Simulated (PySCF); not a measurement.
C5H10B2Cl2.
SMILES with atom numbers: `[Cl:1][B:2]([Cl:3])[C@@H:4]1[BH:5][CH2:6][CH2:7][CH2:8][CH2:9]1`

Probes without a nucleus sit at each ring's centroid and 1 Å off its mean plane on both sides; NICS is minus the shielding there, NICSzz its component along the normal. Level: GIAO B97-2/pcSseg-1 (PySCF, non-relativistic, gas phase) on the PBE0-D3(BJ)/def2-SVP geometry, one conformer.

Ring bond lengths (Å): C4–B5 1.578, B5–C6 1.559, C6–C7 1.528, C7–C8 1.524, C8–C9 1.526, C9–C4 1.538.

Task: What do the NICS probes read (ppm)?

Result: 
| ring | type | NICS(0) | NICS(1), two faces | NICS(1)zz, two faces | rms pucker (Å) | centre to ring atoms, mean (Å) |
| --- | --- | --- | --- | --- | --- | --- |
| C4–B5–C6–C7–C8–C9 | 6-membered ring with B; formal bonds all single | 1.8 | -0.4 / -1.6 | 2.9 / 3.0 | 0.20 | 1.51 |

Task: What can be read from them?

Result: 
- C4–B5–C6–C7–C8–C9: mean NICS(1)zz 3.0 ppm, near zero. C4, C6, C7, C8, C9 have four or more neighbours, and the NICS criterion for π rings isn't applied.

Task: How shielded are the nuclei of the rings and their hydrogens (means over atoms taken as equivalent)?

Result: 
```
  atoms                environment  σ isotropic (ppm)  principal values of the symmetric part, first atom (ppm)
     C4  sp3 carbon bound to boron              128.5                                        77.8, 125.5, 182.3
     B5     three-coordinate boron               20.0                                        -52.7, -2.7, 115.3
     C6  sp3 carbon bound to boron              152.8                                       125.5, 153.8, 179.2
     C7            ring CH2 carbon              158.7                                       149.4, 158.6, 168.1
     C8            ring CH2 carbon              155.7                                       150.5, 158.2, 158.4
     C9            ring CH2 carbon              155.7                                       145.0, 160.5, 161.5
H on C4           methine hydrogen              28.36                                          22.8, 30.6, 31.6
H on B5               B–H hydrogen              24.04                                          19.0, 24.7, 28.4
H on C6         methylene hydrogen              29.19                                          24.4, 27.9, 35.3
H on C6         methylene hydrogen              30.68                                          27.1, 29.0, 35.9
H on C7         methylene hydrogen              29.60                                          24.5, 27.8, 36.5
H on C7         methylene hydrogen              30.05                                          25.9, 28.4, 35.8
H on C8         methylene hydrogen              29.70                                          24.7, 28.1, 36.2
H on C8         methylene hydrogen              29.54                                          24.5, 30.2, 33.9
```

The list is cut; further classes of hydrogen are left out.

Task: How do the values depend on the level or the medium?

Result: 
```
              level  NICS(0), C4–B5–C6–C7–C8–C9  mean NICS(1)zz, C4–B5–C6–C7–C8–C9
B97-2/pcSseg-1, gas                         1.8                                3.0
 PBE0/pcSseg-1, gas                         1.8                                3.0
```

The geometry is the same throughout.

Wall time of the runs with 19 atoms in the input: B97-2/pcSseg-1 NMR shielding, 70 s; PBE0/pcSseg-1 NMR shielding, 81 s. They ran on one thread of Arm Neoverse N1. This isn't a like-for-like benchmark. The hosts were shared with other jobs.
